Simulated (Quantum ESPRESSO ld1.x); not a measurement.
Question: These are the eigenvalues of the occupied orbitals of an atom or ion with whole-number occupations (eV). Method: Dirac Kohn-Sham, relativistic LDA (MacDonald-Vosko exchange, VWN5 correlation), spin-unpolarised, spherical densities, point nucleus; computed with ld1.x of Quantum ESPRESSO 7.5.

orbital  eigenvalue
1s1/2       -118010
2s1/2      -22160.9
2p1/2      -21378.2
2p3/2      -17400.6
3s1/2      -5628.57
3p1/2      -5273.38
3p3/2      -4352.93
3d3/2      -3794.86
3d5/2      -3608.10
4s1/2      -1453.24
4p1/2      -1292.73
4p3/2      -1050.96
4d3/2      -796.234
4d5/2      -751.673
4f5/2      -415.070
4f7/2      -403.291
5s1/2      -335.499
5p1/2      -272.477
5p3/2      -213.935
5d3/2      -121.676
5d5/2      -112.880
6s1/2      -60.3432
6p1/2      -41.5475
6p3/2      -31.3762
5f5/2      -16.0413
5f7/2      -14.9722
7s1/2      -10.8510
6d3/2      -10.5439
6d5/2       -9.7720

Which element is it, and in what charge state? The configuration may be excited. Open shells, if any, are shared by 2j + 1.

Answer: Z = 93, neptunium, charge +1: Np+ in [Rn] 5f3 6d1 7s2. The list shows which subshells hold electrons but not how many an open one holds; the 1s level, -4336.8 hartree, gives Z - s = 93.1 by -(Z - s)^2/2, which with screening and relativity narrows Z to a few neighbours, and the depths of the outer levels then fix element, charge and occupations together.

Cost: the run behind this took 2.6 s of wall time on one thread (processor not recorded).
